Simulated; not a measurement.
The numbers below are computed, except where a source is named.
All-electron atom: the radon ion Rn+ in [Xe] 4f14 5d10 6s1 6p5 7s1 (not the ground configuration).

Level of theory: Dirac Kohn-Sham, LDA (Slater exchange, Perdew-Wang correlation), spin-unpolarised, spherical densities, point nucleus; open shells fill j = l - 1/2 first (a radial shooting solver on a logarithmic mesh with Libxc functionals).

Energy parts (eV):
| part | energy |
|---|---|
| total | -642396.99 |
| kinetic | 762362.48 |
| electron-nucleus | -1637053.27 |
| Hartree | 243488.31 |
| exchange-correlation | -11194.50 |

Orbitals (lengths in bohr, moments of r in powers of bohr; r(max) is where P^2 peaks):
orbital  occ.  eigenvalue (eV)    r(max)
1s1/2       2        -98395.66  0.009120
2s1/2       2        -17913.36   0.05366
2p1/2       2        -17236.23   0.03890
2p3/2       4        -14487.38   0.04709
3s1/2       2        -4403.399    0.1511
3p1/2       2        -4096.427    0.1404
3p3/2       4        -3474.794    0.1569
3d3/2       4        -2976.369    0.1212
3d5/2       6        -2846.179    0.1257
4s1/2       2        -1060.201    0.3380
4p1/2       2        -925.1005    0.3347
4p3/2       4        -768.5781    0.3676
4d3/2       4        -549.9527    0.3570
4d5/2       6        -520.7996    0.3668
4f5/2       6        -235.0868    0.3182
4f7/2       8        -228.0403    0.3226
5s1/2       2        -215.9755    0.7200
5p1/2       2        -166.8854    0.7480
5p3/2       4        -133.8636    0.8224
5d3/2       4         -63.5446    0.9201
5d5/2       6         -59.0596    0.9472
6s1/2       1         -35.2594     1.623
6p1/2       2         -22.9598     1.820
6p3/2       3         -18.4986     2.039
7s1/2       1          -7.4961     4.063

The highest occupied level is 7s1/2 at -7.496 eV. The density falls to 0.001 e/bohr^3 at r = 4.91 bohr. Summed over all electrons, <r^2> = 80.41 bohr^2, which gives a Langevin (diamagnetic) susceptibility term of -63.7 x 10^-6 cm^3/mol.

Cost: the run behind this needed 0.26 s on one thread (processor not recorded).
